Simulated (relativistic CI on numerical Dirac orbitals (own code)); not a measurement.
**Level scheme of Ds XVII**

These numbers are calculated, not measured: Dirac-Coulomb-Breit CI, separate exchange-only KLI orbitals for each configuration, QED by a radiative potential, unscaled Slater integrals (own radial code, finite nucleus).

Configurations in the expansion (outside the closed core [Xe] 4f14 5d10): 5f8 6s2 6p6, 5f9 6s2 6p5, 5f9 6s 6p6, 5f7 6s2 6p6 7s, 5f9 6p6 7s. Levels of other configurations are missing.

```csv
No.,Configuration,Term,J,E (cm⁻¹),%,Landé g,jj configuration (%)
1,5f9(6H°) 6p5,7I,9,0.0,50,1.257,5f7/2^3 6p3/2^3 (80)
2,5f9(4I°) 6p5,5I,8,14382.8,40,1.230,5f7/2^3 6p3/2^3 (86)
3,5f9(6H°) 6p5,5G,6,14664.2,41,1.227,5f7/2^3 6p3/2^3 (83)
4,5f9(4G°) 6p5,5H,7,15670.0,37,1.250,5f7/2^3 6p3/2^3 (85)
5,5f9(4F°) 6p5,5F,5,20862.5,27,1.241,5f7/2^3 6p3/2^3 (90)
6,5f9(4F°) 6p5,5G,6,20912.3,34,1.270,5f7/2^3 6p3/2^3 (82)
7,5f9(4F°) 6p5,3D,3,29583.2,33,1.222,5f7/2^3 6p3/2^3 (87)
8,5f9(4G°) 6p5,5H,7,31085.4,41,1.236,5f7/2^3 6p3/2^3 (79)
9,5f9(4F°) 6p5,3F,4,31244.5,24,1.222,5f7/2^3 6p3/2^3 (86)
10,5f9(2P°) 6p5,3P,2,33311.0,20,1.343,5f7/2^3 6p3/2^3 (92)
11,5f9(4G°) 6p5,5F,5,34808.1,27,1.297,5f7/2^3 6p3/2^3 (77)
12,5f9(4G°) 6p5,5G,6,36602.8,40,1.252,5f7/2^3 6p3/2^3 (82)
13,5f9(4G°) 6p5,3F,4,37787.8,31,1.223,5f7/2^3 6p3/2^3 (80)
14,5f9(4D°) 6p5,3D,1,37879.3,28,1.206,5f7/2^3 6p3/2^3 (89)
15,5f9(2P°) 6p5,3D,3,38433.7,23,1.272,5f7/2^3 6p3/2^3 (85)
16,5f9(6H°) 6p5,7I,8,39626.5,60,1.249,5f5/2^5 5f7/2^4 6p3/2^3 (85)
17,5f9(2D°) 6p5,3F,4,46307.5,23,1.306,5f7/2^3 6p3/2^3 (72)
18,5f9(2F°) 6p5,3D,1,47816.6,24,0.897,5f7/2^3 6p3/2^3 (77)
19,5f9(6H°) 6p5,7I,9,48915.3,31,1.158,5f5/2^5 5f7/2^4 6p3/2^3 (75)
20,5f9(6F°) 6p5,7G,7,49402.1,33,1.246,5f5/2^5 5f7/2^4 6p3/2^3 (81)
21,5f9(2F°) 6p5,3G,5,50463.9,27,1.270,5f7/2^3 6p3/2^3 (46)
22,5f9(4G°) 6p5,5F,2,50559.5,21,1.104,5f7/2^3 6p3/2^3 (67)
23,5f9(6H°) 6p5,5G,5,51271.6,40,1.232,5f5/2^5 5f7/2^4 6p3/2^3 (85)
24,5f9(6H°) 6p5,7G,6,51549.3,21,1.265,5f5/2^5 5f7/2^4 6p3/2^3 (85)
25,5f9(6H°) 6p5,7H,7,54589.6,33,1.272,5f5/2^5 5f7/2^4 6p3/2^3 (84)
26,5f9(6F°) 6p5,7F,6,56534.3,22,1.221,5f5/2^5 5f7/2^4 6p3/2^3 (80)
27,5f9(2D°) 6p5,3P,0,56614.1,48,,5f7/2^3 6p3/2^3 (74)
28,5f9(2F°) 6p5,3D,3,58080.6,24,1.154,5f7/2^3 6p3/2^3 (60)
29,5f9(4G°) 6p5,3H,5,58722.3,14,1.168,5f5/2^5 5f7/2^4 6p3/2^3 (75)
30,5f9(4K°) 6p5,5L,10,58908.6,54,1.150,5f5/2^5 5f7/2^4 6p3/2^3 (96)
31,5f9(4G°) 6p5,5G,4,59126.3,27,1.139,5f5/2^5 5f7/2^4 6p3/2^3 (85)
32,5f9(4M°) 6p5,5M,11,59336.0,54,1.132,5f5/2^5 5f7/2^4 6p3/2^3 (95)
33,5f9(6H°) 6p5,5G,6,60037.6,18,1.117,5f5/2^5 5f7/2^4 6p3/2^3 (77)
34,5f9(6H°) 6p5,7H,8,61030.3,22,1.121,5f5/2^5 5f7/2^4 6p3/2^3 (85)
35,5f9(2D°) 6p5,3D,3,61118.8,19,1.202,5f7/2^3 6p3/2^3 (58)
36,5f9(4G°) 6p5,5F,3,62331.3,22,1.235,5f5/2^5 5f7/2^4 6p3/2^3 (83)
37,5f9(6F°) 6p5,7F,4,62772.4,18,1.271,5f5/2^5 5f7/2^4 6p3/2^3 (53)
38,5f9(4G°) 6p5,5F,2,63479.2,19,1.095,5f5/2^5 5f7/2^4 6p3/2^3 (90)
39,5f9(6H°) 6p5,5H,7,65718.2,20,1.113,5f5/2^5 5f7/2^4 6p3/2^3 (90)
40,5f9 6s2 6p5,3F,2,65873.1,19,0.954,5f5/2^5 5f7/2^4 6p3/2^3 (53)
41,5f9(4D°) 6p5,5P,1,66132.9,24,1.703,5f5/2^5 5f7/2^4 6p3/2^3 (89)
42,5f9(6F°) 6p5,5D,3,66696.4,19,1.251,5f5/2^5 5f7/2^4 6p3/2^3 (78)
43,5f9(4D°) 6p5,5F,4,66707.2,31,1.304,5f5/2^5 5f7/2^4 6p3/2^3 (83)
44,5f9(6F°) 6p5,7D,5,69796.7,16,1.213,5f5/2^5 5f7/2^4 6p3/2^3 (76)
45,5f9(4D°) 6p5,3F,4,70506.8,18,1.278,5f5/2^5 5f7/2^4 6p3/2^3 (57)
```

Energies count from the lowest computed level. Percentages are summed over parent terms; the parents shown are those of the largest component, closed shells are left out there. Filled j subshells are mostly left out of the jj labels.

The mean weight of the leading LS term, summed over parents, in these 45 levels is 29 %, and that of the leading jj configuration (from the same eigenvectors) 79 %, so jj coupling describes them better and the LS labels are nominal.

At this charge energies of transitions that change n are usually good to better than 1 %, and those within a shell (Δn = 0) to a few per cent. Terms inside the open d or f shell come out 10 to 20 % too wide with unscaled integrals. The computed lowest level isn't the tabulated ground level, which NIST ASD gives as 5f8 7F6.

LS names give the leading component of a level, which can be under half, so a name can repeat, a term be missing and a line seem to break the LS rules.

Time and hardware: the run behind this took 2.3 s of wall time on one thread (processor not recorded).
